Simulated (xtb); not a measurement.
C₄H₁₀Ga, charge +1, triplet, geometry from GFN2-xTB of the parent state (such geometries of metal compounds can be far from the true shape) (a higher spin typed on purpose: for a closed-shell molecule this is an excited state); GFN0-xTB (xtb 6.7.1).

Input for xtb:
```
$ xtb mol.xyz --gfn 0 --chrg 1 --uhf 2 --json

# file mol.xyz
15

Ga    -0.06165786     0.01176005     0.13691187
C      1.66909608    -0.90750982     0.97669008
C      1.78074598    -2.36640149     0.56561244
H      1.56043898    -0.79232305     2.06129048
H      2.51939496    -0.31357011     0.62240419
H      1.87194044    -2.47910199    -0.51618546
H      0.92989129    -2.95379643     0.91461952
H      2.67964241    -2.78814035     1.01681932
C     -1.79398570     0.94519176    -0.68341230
C     -1.45537834     2.29066249    -1.30409025
H     -2.49524523     1.04233967     0.15336149
H     -2.19064808     0.23896438    -1.42173093
H     -0.74454729     2.19248551    -2.12653161
H     -1.05381448     2.98882992    -0.56776613
H     -2.36852758     2.72809334    -1.70934893
```

### Question
Predict the main parts of the log of this xtb run.

### Answer

```
   ID    Z sym.   atoms
    1   31 Ga     1
    2    6 C      2, 3, 9, 10
    3    1 H      4-8, 11-15

           -------------------------------------------------
          |                Calculation Setup                |
           -------------------------------------------------

           -------------------------------------------------
          |                 G F N 0 - x T B                 |
           -------------------------------------------------

          ...................................................
          :                      SETUP                      :
          :.................................................:
          :  # basis functions                  46          :
          :  # atomic orbitals                  45          :
          :  # shells                           31          :
          :  # electrons                        28          :
          :  electronic temp.          300.0000000     K    :
          :  accuracy                    1.0000000          :
          :  -> integral cutoff          0.2500000E+02      :
          :  -> integral neglect         0.1000000E-07      :
          ...................................................

         :::::::::::::::::::::::::::::::::::::::::::::::::::::
         ::                     SUMMARY                     ::
         :::::::::::::::::::::::::::::::::::::::::::::::::::::
         :: total energy             -13.444470091661 Eh    ::
         :: gradient norm              0.055986774407 Eh/a0 ::
         :: HOMO-LUMO gap              3.624137666600 eV    ::
         ::.................................................::
         :: H0 energy                -14.929738740605 Eh    ::
         :: repulsion energy           0.215265831911 Eh    ::
         :: electrostat energy         1.272737129000 Eh    ::
         :: -> Gsolv                   0.000000000000 Eh    ::
         ::    -> Gsasa                0.000000000000 Eh    ::
         ::    -> Gshift               0.000000000000 Eh    ::
         :: dispersion energy         -0.002734311968 Eh    ::
         :: short-range corr.          0.000000000000 Eh    ::
         :: add. restraining           0.000000000000 Eh    ::
         :: total charge               1.000000000000 e     ::
         :::::::::::::::::::::::::::::::::::::::::::::::::::::

           -------------------------------------------------
          |                Property Printout                |
           -------------------------------------------------

    * Orbital Energies and Occupations

         #    Occupation            Energy/Eh            Energy/eV
      -------------------------------------------------------------
         1        2.0000           -0.6308003             -17.1649
       ...           ...                  ...                  ...
         3        2.0000           -0.6019046             -16.3787
         4        2.0000           -0.6014180             -16.3654
         5        2.0000           -0.5524180             -15.0321
         6        2.0000           -0.5523428             -15.0300
         7        2.0000           -0.5338838             -14.5277
         8        2.0000           -0.5332530             -14.5106
         9        2.0000           -0.5076257             -13.8132
        10        2.0000           -0.5072961             -13.8042
        11        2.0000           -0.5011340             -13.6366
        12        2.0000           -0.5009541             -13.6317
        13        2.0000           -0.4513567             -12.2820
        14        1.0000           -0.4004693             -10.8973
        15        1.0000           -0.3211139              -8.7380 (HOMO)
        16                         -0.1879292              -5.1138 (LUMO)
        17                         -0.1779812              -4.8431
        18                         -0.1571076              -4.2751
        19                         -0.1364725              -3.7136
        20                         -0.1259291              -3.4267
        21                         -0.1192196              -3.2441
        22                         -0.1020764              -2.7776
        23                         -0.0931741              -2.5354
        24                         -0.0909058              -2.4737
        25                         -0.0845484              -2.3007
        26                         -0.0617699              -1.6808
       ...                                ...                  ...
        45                          1.1517722              31.3413
      -------------------------------------------------------------
                  HL-Gap            0.1331846 Eh            3.6241 eV
             Fermi-level            0.0000000 Eh            0.0000 eV

     #   Z          covCN         q      C6AA      α(0)
     1  31 Ga       1.661     0.590   242.106    34.232
     2   6 C        3.645    -0.288    29.928     7.949
     3   6 C        3.758    -0.355    31.427     8.089
     4   1 H        0.924     0.153     1.372     1.832
     5   1 H        0.924     0.152     1.379     1.836
     6   1 H        0.924     0.170     1.263     1.757
     7   1 H        0.924     0.171     1.257     1.753
     8   1 H        0.924     0.202     1.088     1.631
     9   6 C        3.645    -0.288    29.931     7.949
    10   6 C        3.758    -0.355    31.426     8.088
    11   1 H        0.924     0.153     1.371     1.831
    12   1 H        0.924     0.152     1.377     1.835
    13   1 H        0.924     0.170     1.264     1.758
    14   1 H        0.924     0.171     1.259     1.755
    15   1 H        0.924     0.202     1.088     1.631

 Mol. C6AA /au·bohr⁶  :       2340.924018
 Mol. C8AA /au·bohr⁸  :     101556.586149
 Mol. α(0) /au        :         83.926403

Wiberg/Mayer (AO) data.
largest (>0.10) Wiberg bond orders for each atom

 ---------------------------------------------------------------------------
     #   Z sym  total        # sym  WBO       # sym  WBO       # sym  WBO
 ---------------------------------------------------------------------------
     1  31 Ga   1.152 --     2 C    0.473     9 C    0.473
     2   6 C    3.525 --     3 C    1.062     5 H    0.956     4 H    0.956
                             1 Ga   0.473
     3   6 C    3.977 --     2 C    1.062     7 H    0.970     6 H    0.969
                             8 H    0.948
     4   1 H    0.986 --     2 C    0.956
     5   1 H    0.986 --     2 C    0.956
     6   1 H    0.982 --     3 C    0.969
     7   1 H    0.982 --     3 C    0.970
     8   1 H    0.980 --     3 C    0.948
     9   6 C    3.525 --    10 C    1.062    12 H    0.956    11 H    0.956
                             1 Ga   0.473
    10   6 C    3.977 --     9 C    1.062    14 H    0.970    13 H    0.969
                            15 H    0.948
    11   1 H    0.986 --     9 C    0.956
    12   1 H    0.986 --     9 C    0.956
    13   1 H    0.982 --    10 C    0.969
    14   1 H    0.982 --    10 C    0.970
    15   1 H    0.980 --    10 C    0.948
 ---------------------------------------------------------------------------

Topologies differ in total number of bonds
Writing topology from bond orders to xtbtopo.mol

 dipole moment from electron density (au)
     X       Y       Z
  -0.0682   0.0182   0.1573  total (Debye):    0.438

           -------------------------------------------------
          | TOTAL ENERGY              -13.444470091661 Eh   |
          | GRADIENT NORM               0.055986774407 Eh/α |
          | HOMO-LUMO GAP               3.624137666600 eV   |
           -------------------------------------------------

normal termination of xtb
```
